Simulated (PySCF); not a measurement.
Computed with B3LYP-D3(BJ)/def2-TZVP // BP86-D3(BJ)/def2-SVP in PySCF. All species are isolated molecules in the gas phase. One relaxed conformer stands for a flexible species; it need not be the lowest. B3LYP has the VWN-RPA correlation part, as in Gaussian. 

Reference species: [Mo(CO)6] (neutral, multiplicity 1).

```yaml
HOMO–LUMO gap: 4.91 eV
LUMO: -2.29 eV
HOMO: -7.20 eV
```

After one change: the HOMO–LUMO gap decreases by 1.29 eV; the LUMO drops by 0.46 eV; the HOMO goes up by 0.83 eV.

Which change was made? The new species is one of these.
A) [Mo(CO)5(H2S)]
B) [Mo(CO)5(NH3)]
C) [Mo(CO)5(CNH)]
D) [Mo(CO)5(H2O)]

D, [Mo(CO)5(H2O)]
